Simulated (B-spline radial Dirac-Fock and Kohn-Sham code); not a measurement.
## Magnetic form factor of the 6d shell of Ds

System: atomic darmstadtium in the configuration [Rn] 5f14 6d9 7p1 (an excited configuration).

Input file task.json (cfg lists n, l and occupation; rrms is the nuclear radius in fm):

```json
{"items": [{
  "Z": 110,
  "q": 0,
  "cfg": [[1, 0, 2], [2, 0, 2], [2, 1, 6], [3, 0, 2], [3, 1, 6], [3, 2, 10], [4, 0, 2], [4, 1, 6], [4, 2, 10], [4, 3, 14], [5, 0, 2], [5, 1, 6], [5, 2, 10], [5, 3, 14], [6, 0, 2], [6, 1, 6], [6, 2, 9], [7, 1, 1]],
  "A": 282,
  "rrms": 6.0522,
  "do": ["scatter"],
  "s": [0.0, 0.05, 0.1, 0.15, 0.2, 0.25, 0.3, 0.35, 0.4, 0.45, 0.5, 0.6, 0.7, 0.8, 0.9, 1.0, 1.1, 1.2, 1.4, 1.6, 1.8, 2.0, 2.5, 3.0, 3.5, 4.0, 5.0, 6.0],
  "pz": [0, 0.1, 0.2, 0.3, 0.4, 0.5, 0.6, 0.8, 1.0, 1.2, 1.4, 1.6, 1.8, 2.0, 2.5, 3.0, 4.0, 5.0, 7.0, 10.0, 15.0, 20.0, 30.0, 40.0, 60.0, 100.0],
  "hv_scatter": [2000, 8047.8, 10000, 20000, 30000, 50000, 200000, 1000000]
}]}
```

Launch: `python xray_run.py task.json out`

These are calculated numbers from a radial B-spline solver; the model is Dirac-Fock orbitals of the configuration average with a finite nucleus. ⟨j_K⟩ is the integral of the 6d radial density with the spherical Bessel function j_K(4πsr), s = sin θ/λ.

```csv
s (Å⁻¹),⟨j0⟩,⟨j2⟩,⟨j4⟩
0,1.0000,0.0000,0.0000
0.05,0.9270,0.0287,0.0004
0.1,0.7405,0.0967,0.0050
0.15,0.5112,0.1670,0.0190
0.2,0.3014,0.2119,0.0419
0.25,0.1428,0.2232,0.0680
0.3,0.0406,0.2067,0.0911
0.35,-0.0144,0.1732,0.1069
0.4,-0.0358,0.1330,0.1140
0.45,-0.0364,0.0936,0.1129
0.5,-0.0265,0.0595,0.1053
0.6,0.0004,0.0136,0.0788
0.7,0.0183,-0.0054,0.0491
0.8,0.0231,-0.0073,0.0247
0.9,0.0194,-0.0018,0.0086
1,0.0123,0.0048,0.0002
1.1,0.0054,0.0096,-0.0024
1.2,0.0005,0.0116,-0.0017
1.4,-0.0027,0.0096,0.0033
1.6,-0.0006,0.0046,0.0067
```

Radial moments of the shell: ⟨r²⟩ = 4.131, ⟨r⁴⟩ = 31.60, ⟨r⁶⟩ = 435.9 in powers of bohr.
